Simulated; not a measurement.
Mt I, 109 electrons, occupied as [Rn] 5f14 6d7 7s2 (a chosen configuration; the ground configuration is not known). Calculated with a radial shooting solver on a logarithmic mesh with Libxc functionals: scalar-relativistic Kohn-Sham, exchange-only LDA, spin-unpolarised, spherical densities, point nucleus.

Local quantities along the radius. ELF = 1/(1 + alpha^2) is the electron localisation function; alpha = (tau - tau_W)/tau_unif compares the Pauli kinetic energy density with that of the uniform gas; s = |grad rho|/(2 (3 pi^2)^(1/3) rho^(4/3)) is the reduced gradient; -r V(r) is the screened charge that the Kohn-Sham potential presents (atomic units); 4 pi r^2 rho is in e/bohr. tau is taken from the large components.

r (bohr),ELF,alpha,s,-r V(r),4 pi r^2 rho
0.0005464,1.000,0.01132,1.325,108.5,31.92
0.0007646,1.000,0.01426,1.110,108.3,45.59
0.001078,1.000,0.01876,0.9492,108.1,64.32
0.001509,0.999,0.02578,0.8393,107.7,87.48
0.002112,0.999,0.03793,0.7695,107.1,114.4
0.002979,0.996,0.06184,0.7358,106.4,142.1
0.004168,0.988,0.1123,0.7374,105.4,163.0
0.005833,0.948,0.2343,0.7674,104.1,169.8
0.008162,0.769,0.5477,0.7929,102.3,159.7
0.01151,0.419,1.178,0.6944,100.0,144.0
0.01611,0.355,1.349,0.4148,97.04,151.0
0.02255,0.612,0.7965,0.2842,93.25,192.8
0.0318,0.754,0.5710,0.3783,88.36,226.4
0.0445,0.542,0.9195,0.4802,82.48,200.2
0.06227,0.361,1.330,0.2775,75.44,181.3
0.08714,0.657,0.7220,0.2305,67.25,221.6
0.1229,0.550,0.9041,0.4178,57.87,188.5
0.172,0.382,1.273,0.1987,48.09,153.1
0.2407,0.703,0.6493,0.2872,38.19,169.1
0.3395,0.382,1.272,0.5175,28.83,89.90
0.4751,0.517,0.9662,0.2060,20.61,69.13
0.6648,0.597,0.8210,0.3980,13.52,56.84
0.9303,0.452,1.101,0.4927,8.256,29.77
1.312,0.506,0.9877,0.5771,4.685,15.04
1.836,0.431,1.150,0.7083,2.539,6.906
2.57,0.421,1.173,0.9257,1.349,2.948
3.625,0.302,1.520,1.639,0.7280,0.8725
5.072,0.067,3.737,3.675,0.3880,0.1380
7.098,0.003,19.70,10.88,0.1705,0.009097
9.932,0.000,247.7,45.58,0.05324,0.0001999

On this mesh the ELF has minima near r = 0.014, 0.062, 0.15, 0.40, 0.93 bohr, which separate the shells, and maxima near 0.032 (0.75), 0.10 (0.69), 0.24 (0.70), 0.56 (0.65), 1.3 (0.51), 2.6 (0.42).

Time and hardware: the calculation behind this took 0.22 s of wall time on one thread of Arm Neoverse V2. The host was shared with other jobs, which can slow a run.
